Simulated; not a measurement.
The numbers below are computed, except where a source is named.
Problem. These are the eigenvalues of the occupied orbitals of an atom or ion with whole-number occupations (hartree). Level of theory: scalar-relativistic Kohn-Sham, LB94 model potential, spin-polarised, spherical densities, finite nucleus; Fermi nuclear charge, rms radius of each element as measured or else 0.836 A^(1/3) + 0.57 fm (a radial shooting solver on a logarithmic mesh with Libxc functionals).

1s: -5675.724
2s: -1327.160
2p: -1118.217
3s: -520.1913
3p: -461.0915

Which element is it, and in what charge state? The configuration may be excited. Open shells, if any, are filled with parallel spins first.

Solution. Z = 101, mendelevium, charge +83: Md83+ in [Ar]. The list shows which subshells hold electrons but not how many an open one holds; the 1s level, -5675.7 hartree, gives Z - s = 106.5 by -(Z - s)^2/2, which with screening and relativity narrows Z to a few neighbours, and the depths of the outer levels then fix element, charge and occupations together.

Timing: the calculation behind this took 0.14 s (wall time) on one thread (processor not recorded).
